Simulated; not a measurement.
Q: Valence configurations of the fermium ion Fm+ (all share [Rn]). Calculated with a radial shooting solver on a logarithmic mesh with Libxc functionals: Dirac Kohn-Sham, PBE, spin-unpolarised, spherical densities, finite nucleus; open shells fill j = l - 1/2 first; Fermi nuclear charge, rms radius 5.89 fm (estimated from 0.836 A^(1/3) + 0.57 fm). Order these by energy: 5f12 7s0.5 7p0.5; 5f10 6d1 7s2; 5f11 6d1 7s1; 5f11 7s2; 5f10 7s1 7p2; 5f11 7s1 7p1; 5f12 7s1; 5f11 6d1 7p1; 5f12 6d1; 5f10 6d2 7s1.

A: From the lowest, in eV above it: 5f12 7s1 0.000; 5f12 7s0.5 7p0.5 1.781; 5f12 6d1 3.012; 5f11 7s2 3.225; 5f11 6d1 7s1 5.508; 5f11 7s1 7p1 7.289; 5f11 6d1 7p1 9.385; 5f10 6d1 7s2 12.345; 5f10 6d2 7s1 14.023; 5f10 7s1 7p2 20.207. NIST lists [Rn] 5f12 7s1 as the ground configuration; this level of theory agrees among the configurations tried. The energies are those of spherical spin-averaged densities, not of single terms.

Run times: 10 timed runs behind this took 0.22 to 0.25 s of wall time each (median 0.24 s), on one thread (processor not recorded).
